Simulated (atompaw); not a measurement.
PBE PAW (atompaw) dataset for niobium (Nb), scalar-relativistic all-electron reference.

Input for atompaw 4.2.0.5:

```
Nb 41
GGA-PBE scalarrelativistic loggrid 1500 logderivrange -2 5 176
5 5 4 0 0 0
5 0 0.5
5 1 0
4 2 4.5
0 0 0
c
c
c
c
v
c
c
c
v
c
v
2
3.00 2.95 2.00 2.40
y
1.25
n
y
1.1
n
y
3.7
n
custom rrkj gramschmidtortho sinc
bessel
3.00
2.85
3.00
3.00
3.00
2.15
PWSCFOUT
UPFDX 0.0125d0 UPFXMIN -7.d0 UPFZMESH 41.d0
END
```

Command:

```bash
atompaw < Nb.input > Nb.log
```

The program printed (summary file):

```
Completed calculations for Nb (AE)

 Exchange-correlation type: GGA, Perdew-Burke-Ernzerhof

 Radial integration grid is logarithmic
 r0 =   2.0915511E-04 h =   8.5753594E-03   n =      1500 rmax =   8.0000000E+01

 Scalar relativistic calculation

 AEatom converged in  37 iterations
   nz     =  41.00
   delta  =       6.350835223922E-17

 All Electron Orbital energies:
  n  l      occupancy      energy
  1  0      2.0000000E+00 -1.3823350E+03
  2  0      2.0000000E+00 -1.9328694E+02
  3  0      2.0000000E+00 -3.2186710E+01
  4  0      2.0000000E+00 -4.2195772E+00
  5  0      5.0000000E-01 -2.7165341E-01
  2  1      6.0000000E+00 -1.7257765E+02
  3  1      6.0000000E+00 -2.5416622E+01
  4  1      6.0000000E+00 -2.4689264E+00
  5  1      0.0000000E+00 -7.1922842E-02
  3  2      1.0000000E+01 -1.4350920E+01
  4  2      4.5000000E+00 -1.7736418E-01

 Total energy
   Total                    :    -7639.18324096338347

 ---
 Completed calculations for Nb (SC)

 Exchange-correlation type: GGA, Perdew-Burke-Ernzerhof

 Radial integration grid is logarithmic
 r0 =   2.0915511E-04 h =   8.5753594E-03   n =      1500 rmax =   8.0000000E+01

 Scalar relativistic calculation

 SCatom converged in   1 iterations
   nz     =  41.00
   delta  =       3.631655405145E-17

 Valence Electron Orbital energies:
  n  l      occupancy      energy
   5  0      5.0000000E-01 -2.7165341E-01
   5  1      0.0000000E+00 -7.1922838E-02
   4  2      4.5000000E+00 -1.7736418E-01

 Total energy
   Total                    :    -7639.18324096384731
   Valence                  :     -242.48271451156648

 PAW parameters:
       lmax =            2
         rc =    3.0227674302038152
        irc =         1118
   rc_shape =    2.9713632781420891
    rc_vloc =    2.0027481090812933
    rc_core =    2.4186176386918805
   Vloc: truncated form - Vps(r)=A.sin(qr)/r for r<rc
   Projector type: RRKJ pseudization + Gram-Schmidt ortho.
   Sinc^2 compensation charge shape zeroed at   2.9714E+00

 Number of basis functions     6
 No.   n  nodes  l      Energy         Cp coeff         Occ
  1    5    4    0   -0.2716534E+00  0.1000000E+01  0.5000000E+00
  2  999    5    0    0.1250000E+01  0.3847254E-01  0.0000000E+00
  3    5    3    1   -0.7192284E-01  0.1000000E+01  0.0000000E+00
  4  999    4    1    0.1100000E+01  0.4351065E-01  0.0000000E+00
  5    4    1    2   -0.1773642E+00  0.1000000E+01  0.4500000E+01
  6  999    2    2    0.3700000E+01  0.3288942E+01  0.0000000E+00

 Eigenvalues of overlap operator (in the basis of projectors):
    1        2.78127509E-02
    2        8.22273973E-01
    3        2.91437683E+00
    4        4.47495007E+00
    5        7.78022498E+00
    6        2.06062048E+01

 Orbital leakage outside PAW augmentation regions
   orb  is_core?  %out_of_sphere
   1 0    T           0.00
   2 0    T          -0.00
   3 0    T           0.00
   4 0    T           0.08
   5 0    F          68.08
   2 1    T           0.00
   3 1    T           0.00
   4 1    T           0.49
   5 1    F          90.94
   3 2    T           0.00
   4 2    F          22.08

 Summary of PAW energies
   Total valence energy     :   -242.48218507047139
   Smooth energy            :      3.13022610949535
   One center               :   -245.61241117996673
   Smooth kinetic           :      4.97793069008961
   Vloc energy              :     -0.38048488552196
   Smooth exch-corr         :     -3.41328197365027
   One-center xc            :   -234.01210192598097
```

The run took about 8.9 s on one core of a shared server CPU.
